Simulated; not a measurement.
`F[CH]([AlH2])[SiH2][SiH3]` + `OBF` → `FBO[SiH2][SiH3]` + `F[CH2][AlH2]`  (ligand exchange at the Si–C bond)

Calculated with an electronic-structure code (gas phase, PBE0-D4/def2-TZVP geometries, no zero-point term in ΔE). CBS: MP2 limit from def2 TZ/QZ plus the TZ coupled-cluster correction, frozen cores. This one scheme is used for every species. Functionals use def2-TZVPP. B3LYP here is the variant with VWN-RPA as its local correlation; programs differ in this. Each species was taken in one conformer, which may not be the lowest.

`F[CH]([AlH2])[SiH2][SiH3]`:

Z-matrix (Å, degrees):
```
C
Al 1 1.977
Si 1 1.894 2 114.3
F 1 1.411 2 111.3 3 124.3
H 1 1.102 2 108.3 3 -118.0
H 2 1.587 1 116.7 3 65.2
H 2 1.582 1 120.4 3 -114.2
Si 3 2.346 1 109.6 2 -58.6
H 3 1.491 1 109.6 2 60.7
H 3 1.489 1 110.6 2 179.7
H 8 1.488 3 110.5 1 -47.6
H 8 1.488 3 109.7 1 -167.5
H 8 1.488 3 110.6 1 72.6
```

`OBF`:

Cartesian coordinates in Å:
```
O 0.770 0.229 -0.603
B -0.399 -0.102 -0.026
F -0.492 -0.192 1.299
H 1.479 0.382 0.030
H -1.358 -0.317 -0.700
```

`FBO[SiH2][SiH3]`:

Z-matrix (Å, degrees):
```
Si
Si 1 2.344
O 1 1.669 2 113.5
H 1 1.486 2 110.7 3 -119.7
H 1 1.486 2 110.8 3 119.8
H 2 1.486 1 110.9 3 61.0
H 2 1.490 1 107.5 3 179.8
H 2 1.486 1 110.9 3 -61.3
B 3 1.338 1 135.9 2 0.4
F 9 1.334 3 120.2 1 -0.1
H 9 1.194 3 121.5 1 179.9
```

`F[CH2][AlH2]`:

```xyz
7

F     0.295    1.684    0.817
C     0.603    0.351    0.531
Al   -0.730   -0.491   -0.667
H     0.685   -0.185    1.487
H     1.612    0.327    0.095
H    -1.977    0.325   -1.201
H    -0.489   -2.011   -1.063
```

```tsv
level	ΔE (kJ/mol)	difference from CCSD(T)/CBS
PBE-D4	-68.0	17.4
r2SCAN-D4	-81.5	3.9
PBE0-D4	-74.9	10.5
B3LYP-D4	-87.1	-1.7
ωB97X-V	-86.1	-0.7
ωB97M-V	-84.0	1.4
r2SCAN	-82.4	3.0
PBE0	-78.0	7.4
B3LYP	-92.4	-7.0
HF/def2-TZVPP	-114.5	-29.1
SCS-MP2/def2-TZVPP	-92.3	-6.9
CCSD/def2-TZVPP	-89.7	-4.3
CCSD(T)/def2-TZVPP	-84.9	0.5
SCS-MP2/def2-QZVPP	-93.1	-7.7
MP2/CBS(def2)	-86.7	-1.3
CCSD/CBS(def2)	-90.2	-4.8
CCSD(T)/CBS	-85.4	0
```

Largest T1 diagnostic among the species: 0.013.

The D4 term adds +5.3 kJ/mol with B3LYP and +3.0 kJ/mol with PBE0; it sums over pairs of atoms, weighted by their polarisabilities, and B3LYP, whose exchange is more repulsive, gets the larger term. In def2-TZVPP, CCSD(T) changes the Hartree–Fock value by +29.6 kJ/mol (the triples alone add +4.8 kJ/mol) and MP2 changes it by +28.2 kJ/mol.

CCSD(T)/CBS has its own doubt, a few kJ/mol and more with outer-core shells, so smaller differences from it don't rank the levels.

Wall times of runs on species here (5 to 13 atoms): PBE0-D4/def2-TZVPP single point (4 runs), 1.6 to 4.1 s each on 2 to 4 threads; B3LYP-D4/def2-TZVPP single point (4 runs), 2.1 to 7 s each on 2 to 4 threads; B97M-V/def2-TZVPP single point (2 runs), 4.5 to 6 s each on 2 threads; MP2/def2-QZVPP single point (3 runs), 8 to 30 s each on 2 to 4 threads; PBE0-D4/def2-TZVP vibrational analysis (2 runs), 33 to 45 s each on 2 threads; CCSD(T)/def2-TZVPP single point (4 runs), 9.5 s to 4.1 min each on 2 to 4 threads. They ran on Arm Neoverse V1 or Arm Neoverse V2 (where recorded). Some hosts were shared with other jobs. The program was a development build.
